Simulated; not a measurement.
Reactions of CH₆ClNSi (`CN[SiH2]Cl`).

Computed with an electronic-structure code on PBE0-D4/def2-TZVP structures; ΔE is electronic, products minus reactants. CCSD(T)/CBS adds triple-zeta CCSD(T) − MP2 to the extrapolated MP2 energy (def2 sets, frozen cores). This one scheme is used for every species. Open shells (•) are unrestricted, without spin–orbit coupling. For Se outer-core shells are correlated without core-valence functions, which leaves a few kJ/mol of doubt a bond. Scalar relativity is left out up to krypton. One conformer a species, not always the lowest.

(1) Order these by ΔE at CCSD(T)/CBS, lowest first. (Best estimate.)
A. `CN[SiH2]Cl` + `C=CCS[SiH3]` → `C=C[SiH2]Cl` + `CNCS[SiH3]`
B. `CN[SiH2]Cl` + `O[SiH2]F` → `F[SiH2]O[SiH2]Cl` + CH₃NH₂
C. `CN[SiH2]Cl` + `C=N` → `C=N[SiH2]NC` + HCl
D. `CN[SiH2]Cl` + `[CH3]`• → `C[N][SiH2]Cl`• + CH₄
E. `CN[SiH2]Cl` + `O[C](F)(F)[AlH2]` → `CN[SiH2][AlH2]` + `OC(F)(F)Cl`
F. `CN[SiH2]Cl` + HCl → `Cl[SiH2]Cl` + CH₃NH₂
G. `CN[SiH2]Cl` + `[SiH3][NH][AlH][SeH]` → `CN[SiH]([SiH3])Cl` + `[NH2][AlH][SeH]`
H. `CN[SiH2]Cl` + `BNC=C` → `BN[SiH2]NC` + `C=CCl`

Largest T1 diagnostic: 0.014, for `C[N][SiH2]Cl`•.

Results:

(1) B (-50.9 kJ/mol), F (-28.6 kJ/mol), D (+13.5 kJ/mol), G (+58.0 kJ/mol), C (+66.8 kJ/mol), H (+75.7 kJ/mol), A (+90.1 kJ/mol), E (+176.4 kJ/mol).

Wall times of runs on species here (2 to 14 atoms): PBE0-D4/def2-TZVP relaxation (23 runs), 0.65 s to 2.4 min each; PBE0-D4/def2-TZVP vibrational analysis (18 runs), 1.5 s to 6.6 min each. They ran on 2 to 4 threads of various AMD EPYC, Arm Neoverse and Intel Xeon processors (where recorded). Some hosts were shared, and the program was a development build.
